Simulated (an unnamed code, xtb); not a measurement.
**Isomers of C6H5BCl2 in order of energy**

4 gas-phase structures of C6H5BCl2, from a drawn sample of its isomers (lower ones may exist). Each was relaxed with GFN2-xTB:

A. `ClBc1cccc(Cl)c1`, a singlet
B. `ClB(Cl)c1ccccc1`, a singlet
C. `C=C1C=CC=C1B(Cl)Cl`, a singlet
D. `ClBc1ccc(Cl)cc1`, a singlet

Problem. Make a reasoned guess at their ranking by r2SCAN-D4/def2-SVP single-point energy.

Solution. Calculated order at r2SCAN-D4/def2-SVP: B (0.0), C (136.3), D (155.0), A (158.8) kJ/mol. Less than 1 kcal/mol parts D and A, so the order within that pair means little.

Energies above the lowest of each column, in kJ/mol; the last columns are at PBE0-D3(BJ)/def2-SVP geometries and were run for some of them only (a dash: not run or not comparable):

```csv
structure,GFN2-xTB,HF/STO-3G,r2SCAN-D4/def2-SVP,PBE0-D3(BJ)/def2-SVP,CCSD(T)/def2-SVP + ΔMP2/def2-TZVPP
B,0.0,0.0,0.0,0.0,0.0
C,117.4,169.0,136.3,136.8,124.3
D,62.4,138.0,155.0,153.1,141.1
A,64.3,139.4,158.8,–,–
```

Every level run on B puts it lowest or level with the lowest. Flexible structures stand in one conformer each, not always the lowest. Frequencies (GFN2-xTB) were run for B, C, D alone. ΔMP2 is the change of the MP2 energy from the smaller to the larger basis.

Over these structures GFN2-xTB departs from r2SCAN-D4/def2-SVP by 42.1 kJ/mol on average once a common shift is removed. The r2SCAN-D4/def2-SVP energy: about 2.6 s on a shared host (unnamed code).

Hardware for the timed run behind this: 4 threads of Arm Neoverse V1. The machine was shared with other jobs. The unnamed code was a development build.
